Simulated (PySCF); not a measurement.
Two species compared at the same levels of theory.

First species: C₇H₆O₃.
SMILES: `O=COc1ccc(O)cc1`

Second species: 3,4-dimethylphosphinine, C7H9P.
InChI=1S/C7H9P/c1-6-3-4-8-5-7(6)2/h3-5H,1-2H3

Levels: wB97X-D/def2-SVPD for dipole moment, HOMO energy, LUMO energy, HOMO–LUMO gap, static isotropic polarisability and electronic spatial extent ⟨r²⟩ about the centre of nuclear charge; TDDFT wB97X-D/def2-SVPD for lowest singlet excitation; PBE0-D3(BJ)/def2-SVP for rotational constant A and rotational constant C. Geometries: PBE0-D3(BJ)/def2-SVP. All species are isolated and taken at one optimised geometry, non-relativistic unless stated; the electronic structure was computed with PySCF and density fitting.

Dipoles, sizes and rotational constants follow the conformer. The torsions of the flexible species, by atom-mapped SMILES:
- `[O:1]=[CH:2][O:3][c:4]1[cH:5][cH:6][c:7]([OH:8])[cH:9][cH:10]1`: O1–C2–O3–C4 0°, C2–O3–C4–C5 -2°, H–O8–C7–C6 1°

Values for the first species:

| Quantity | Value |
| --- | --- |
| Dipole moment | 0.97 D |
| HOMO energy | -8.31 eV |
| LUMO energy | 1.09 eV |
| HOMO–LUMO gap | 9.40 eV |
| Lowest singlet excitation | 5.01 eV |
| Static isotropic polarisability | 93.1 au |
| Electronic spatial extent ⟨r²⟩ about the centre of nuclear charge | 1619 bohr² |
| Rotational constant A | 4.012 GHz |
| Rotational constant C | 0.648 GHz |

(1) Estimate the same properties for the second species, and the change in each.

Results:

(1) 
```
                                                         property       first      second  second less first
                                                    dipole moment      0.97 D      2.49 D            +1.52 D
                                                      HOMO energy    -8.31 eV    -8.43 eV           -0.12 eV
                                                      LUMO energy     1.09 eV     0.38 eV           -0.71 eV
                                                    HOMO–LUMO gap     9.40 eV     8.81 eV           -0.59 eV
                                        lowest singlet excitation     5.01 eV     4.77 eV           -0.24 eV
                                  static isotropic polarisability     93.1 au    107.6 au           +14.5 au
electronic spatial extent ⟨r²⟩ about the centre of nuclear charge  1619 bohr²  1162 bohr²         -457 bohr²
                                            rotational constant A   4.012 GHz   2.932 GHz         -1.080 GHz
                                            rotational constant C   0.648 GHz   1.007 GHz         +0.359 GHz
```

On the first: The dipole matches unit charges of opposite sign 0.20 Å apart (1 e·Å = 4.8032 D). The 6 singlets span 5.01 to 6.89 eV, and their oscillator strengths add up to 0.86.

On the second: The polarisability is 15.94 Å³ as a volume (1 au = 0.148185 Å³), or 1.63 au for each of the 66 electrons. S1 lies 4.04 eV below the HOMO–LUMO gap; its leading configuration is HOMO→LUMO+1, weight 0.54, beside HOMO−1→LUMO, weight 0.43.

Wall times with 16 to 17 atoms in the input: TDDFT wB97X-D/def2-SVPD (2 runs), 54 to 76 s each; PBE0-D3(BJ)/def2-SVP geometry optimisation (2 runs), 80 s to 3.4 min each. They ran on one thread of Arm Neoverse V1. The times give a sense of scale, and aren't a controlled comparison. The hosts were shared, so the times are rough.
